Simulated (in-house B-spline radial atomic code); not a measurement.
Response and correlation of the thorium ion Th⁷²⁺

Closed shell [Ne] 3s2 3p6. Computed with a B-spline radial code for spherical atoms: Dirac-Hartree-Fock, relativistic RPA (time-dependent Dirac-Hartree-Fock) for the response and second-order many-body perturbation theory for correlation, no-pair Dirac-Coulomb Hamiltonian, finite nucleus.

```csv
"multipole (bohr³, bohr⁵, bohr⁷)",uncoupled,coupled RPA
dipole,0.0015957,0.0015725
quadrupole,1.5368e-05,1.5824e-05
octupole,8.1125e-07,?
```

Question: What is the coupled octupole polarisability?

Answer: 9.7193e-07 atomic units, +20 % against the uncoupled value.

Question: Which subshells carry the dipole polarisability?

Answer: 3p3/2 82.9 %, 3p1/2 15.5 %, 3s1/2 1.0 %.

Question: What does the dipole shielding factor come to?

Answer: The dipole shielding factor is 0.200, against the exact N/Z = 18/90 = 0.200 of the non-relativistic theorem.

Dipole polarisability at imaginary frequency:

```csv
u (Eh),α(iu) (bohr³)
0,0.001572
31.2,0.0007032
93.6,0.0002463
187,0.000121
312,6.596e-05
624,2.526e-05
1250,8.212e-06
3120,1.549e-06
```

Question: What dispersion coefficients follow for two such ions (the dispersion part alone)?

Answer: C6 = (3/π)∫α(iu)²du = 5.626e-05 hartree·bohr⁶ and C8 = 5.063e-06 hartree·bohr⁸.

Lowest J = 1 odd-parity excitations:

| energy (eV) | oscillator strength | leading channel | weight |
| --- | --- | --- | --- |
| 327.04 | 0.0122 | 3p3/2 → d3/2 | 0.988 |
| 574.63 | 0.455 | 3p3/2 → d5/2 | 0.981 |
| 1283.9 | 0.669 | 3p1/2 → d3/2 | 0.998 |
| 3759.3 | 0.405 | 3p3/2 → s1/2 | 1.0 |
| 4372.2 | 0.123 | 3p3/2 → d3/2 | 0.993 |
| 4454.3 | 1.69 | 3p3/2 → d5/2 | 0.993 |
| 4677.4 | 0.0636 | 3p1/2 → s1/2 | 0.998 |
| 5090.3 | 0.292 | 3s1/2 → p1/2 | 0.994 |

Second-order correlation energy by the highest angular momentum of the excited pair (hartree): s -0.03347, p -0.2157, d -0.693, f -0.139, g -0.0527, h -0.01913, i -0.008596, k -0.004416.

Question: What is the second-order correlation energy at the partial-wave limit?

Answer: The listed waves sum to -1.1661 hartree; extrapolating the increments as (l + 1/2)⁻⁴ gives -1.1751 hartree, -1.78 eV per electron.

Cost: the calculation behind this took 1.8 s of wall time on one thread (processor not recorded).
